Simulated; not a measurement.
Cm53+, 43 electrons, occupied as [Kr] 4d7 (the NIST ground configuration). Calculated with a radial shooting solver on a logarithmic mesh with Libxc functionals: scalar-relativistic Kohn-Sham, LDA (Slater exchange, VWN5 correlation), spin-polarised, spherical densities, finite nucleus; open shells are filled with parallel spins first (spin-orbit coupling, left out, can overturn this in heavy ions); Fermi nuclear charge, rms radius 5.8153 fm.

Normalised radial functions P(r) = r R(r), r in bohr:

r,4d down
0.0006627,0.0000
0.0007472,0.0000
0.0008425,0.0001
0.0009424,0.0001
0.001063,0.0001
0.001198,0.0001
0.001351,0.0002
0.001523,0.0003
0.001717,0.0004
0.001936,0.0005
0.002183,0.0007
0.002461,0.0009
0.002753,0.0012
0.003104,0.0017
0.0035,0.0023
0.003946,0.0031
0.004449,0.0043
0.005016,0.0058
0.005656,0.0080
0.006377,0.0109
0.00719,0.0148
0.008042,0.0197
0.009067,0.0267
0.01022,0.0360
0.01153,0.0485
0.013,0.0649
0.01465,0.0866
0.01652,0.1147
0.01863,0.1511
0.021,0.1974
0.02349,0.2514
0.02649,0.3225
0.02986,0.4090
0.03367,0.5120
0.03796,0.6312
0.0428,0.7648
0.04826,0.9080
0.05441,1.0529
0.06135,1.1873
0.06862,1.2888
0.07737,1.3525
0.08724,1.3474
0.09836,1.2510
0.1109,1.0450
0.125,0.7211
0.141,0.2861
0.159,-0.2337
0.1792,-0.7913
0.2005,-1.2898
0.226,-1.7337
0.2548,-2.0223
0.2873,-2.1151
0.324,-2.0074
0.3653,-1.7338
0.4118,-1.3595
0.4643,-0.9621
0.5236,-0.6091
0.5856,-0.3561
0.6603,-0.1758
0.7444,-0.0747
0.8394,-0.0268
0.9464,-0.0080

4d down: eigenvalue -3198.6 eV, 1 radial node at r = 0.151 bohr, <r> = 0.294 bohr, 90 % of the charge inside 0.429 bohr.

Run time: the run behind this took 0.17 s (wall time) on one thread (processor not recorded).
